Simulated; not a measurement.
Pulling on the O3–H4 bond in GaH3O2 (SMILES [OH][GaH][OH]) (multiplicity 1 held, fragments rigid). Energies count from the point at 0.963 Å.
Geometry at that point (charge 0, multiplicity 1):
```xyz
6

Ga    -0.24404    -0.17751    -0.15123
H     -1.35423    -1.01629    -0.82710
O      0.02041     1.53780    -0.57659
H      0.74228     1.94033    -0.08185
O      0.90232    -0.75597     1.10558
H      0.79534    -1.67581     1.36508
```

Restricted levels (R-, RO-) in cc, def2 and unpolarised 6-31G sets keep to the state of the molecule at rest. U- levels take the lowest unrestricted solution at each point, which mixes spins at long bonds. Active spaces are followed from a long bond inwards. Curves can end on different states.

Correlated levels freeze the cores. Filled d and f shells under p-block atoms count as core.

Run with Gaussian orbitals.

| level | energy at R = 3.082 Å (kJ/mol) |
|---|---|
| R-HF/cc-pVDZ | 914.2 |
| U-MP2/cc-pVDZ | 506.5 |
| U-CCSD/cc-pVDZ | 485.9 |
| R-CCSD(T)/cc-pVDZ | 454.1 |
| U-CCSD(T)/cc-pVDZ | 489.4 |
| CASSCF(4,3)/cc-pVDZ | … |
| SC-NEVPT2 on CASSCF(4,3)/cc-pVDZ | 504.3 |
| FIC-NEVPT4(SD) on CASSCF(4,3)/cc-pVDZ | 488.2 |
| FIC-MRCISD+Q on CASSCF(4,3)/cc-pVDZ | 484.9 |

At this length restricted coupled cluster breaks down: R-CCSD(T) falls below the U-CCSD(T) and FIC-MRCISD+Q values as its triples correction overshoots, which is a failure of the method and not the bond's true energy.

Problem. Some entries are withheld; supply them.

Solution. 
- CASSCF(4,3)/cc-pVDZ, energy at R = 3.082 Å (kJ/mol): 425.0

Doubts at one or more of the structures used: a restricted determinant that unrestricted orbitals would lower (R-HF/cc-pVDZ, R-CCSD(T)/cc-pVDZ); a spin-contaminated determinant (U-MP2/cc-pVDZ, U-CCSD/cc-pVDZ, U-CCSD(T)/cc-pVDZ); other coupled-cluster roots lie near (R-CCSD(T)/cc-pVDZ); active orbitals that take no part (CASSCF(4,3)/cc-pVDZ, SC-NEVPT2 on CASSCF(4,3)/cc-pVDZ, FIC-NEVPT4(SD) on CASSCF(4,3)/cc-pVDZ, FIC-MRCISD+Q on CASSCF(4,3)/cc-pVDZ).
